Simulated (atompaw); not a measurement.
# How hard is this thulium (Tm) PAW (atompaw) potential?

thulium (Tm), PAW, made with atompaw 4.2.0.5 (PBE, scalar-relativistic). Core [Kr] 4d10, reference 4f13 5s2 5p6 5d0 6s1 6p0 (charge +1). Waves: 5s (bound): rc 1.80 bohr; 6s (bound): rc 2.30 bohr; 5p (bound): rc 1.70 bohr; 6p (bound, empty): rc 2.15 bohr; 5d (bound, empty): rc 2.30 bohr; 5d channel at 2.55 Ry: rc 2.20 bohr; 4f (bound): rc 1.45 bohr; 4f channel at -0.15 Ry: rc 1.45 bohr. Local part: bessel scheme, radius 2.15 bohr. Core correction: smooth core density matched at 1.35 bohr. Augmentation charge: sinc compensation charge, radius 2.10 bohr; PAW radius 2.30 bohr; waves and projectors: custom rrkj gramschmidtortho.

The pseudo-atom Hamiltonian at the reference potential is diagonalised in spherical Bessel functions j_l(qr) that vanish at 20 bohr, with q² up to the cutoff. All-electron valence levels (Ry): 5s -4.4179, 6s -0.6737, 5p -2.4710, 6p -0.4046, 5d -0.4824, 4f -0.7165.

Question: How do the lowest levels (Ry) of each channel move with the cutoff, and are there ghosts?

Answer:

```csv
cutoff (Ry),s #1,s #2,p #1,p #2,p #3,d #1,f #1,f #2,Σ f·Δε (mRy)
8,-4.3582,-0.6203,-2.3159,-0.3706,-0.1223,-0.4404,-0.0738,0.0209,9458.7
12,-4.4056,-0.6542,-2.4121,-0.3847,-0.1268,-0.4741,-0.0740,0.0205,8751.1
18,-4.4174,-0.6730,-2.4555,-0.3977,-0.1311,-0.4821,-0.0743,0.0195,8443.8
30,-4.4177,-0.6736,-2.4707,-0.4045,-0.1333,-0.4824,-0.2180,-0.0699,6483.6
40,-4.4178,-0.6737,-2.4708,-0.4046,-0.1333,-0.4824,-0.5722,-0.0727,1877.7
50,-4.4178,-0.6737,-2.4709,-0.4046,-0.1334,-0.4825,-0.6924,-0.0730,314.4
60,-4.4178,-0.6737,-2.4709,-0.4046,-0.1334,-0.4825,-0.7132,-0.0731,43.7
80,-4.4179,-0.6737,-2.4710,-0.4046,-0.1334,-0.4825,-0.7156,-0.0731,12.5
110,-4.4179,-0.6737,-2.4710,-0.4046,-0.1334,-0.4825,-0.7164,-0.0731,1.5
140,-4.4179,-0.6737,-2.4710,-0.4046,-0.1334,-0.4825,-0.7165,-0.0731,0.8
180,-4.4179,-0.6737,-2.4710,-0.4046,-0.1334,-0.4825,-0.7165,-0.0731,0.3
400,-4.4179,-0.6737,-2.4710,-0.4046,-0.1334,-0.4825,-0.7165,-0.0731,0.0
```

Result: no extra level below or beside the all-electron valence levels (s, p, d, f tested); 10 mRy is reached at 90 Ry and 1 mRy at 140 Ry.

The atompaw run behind this took 23 s of wall time on one thread (processor not recorded).
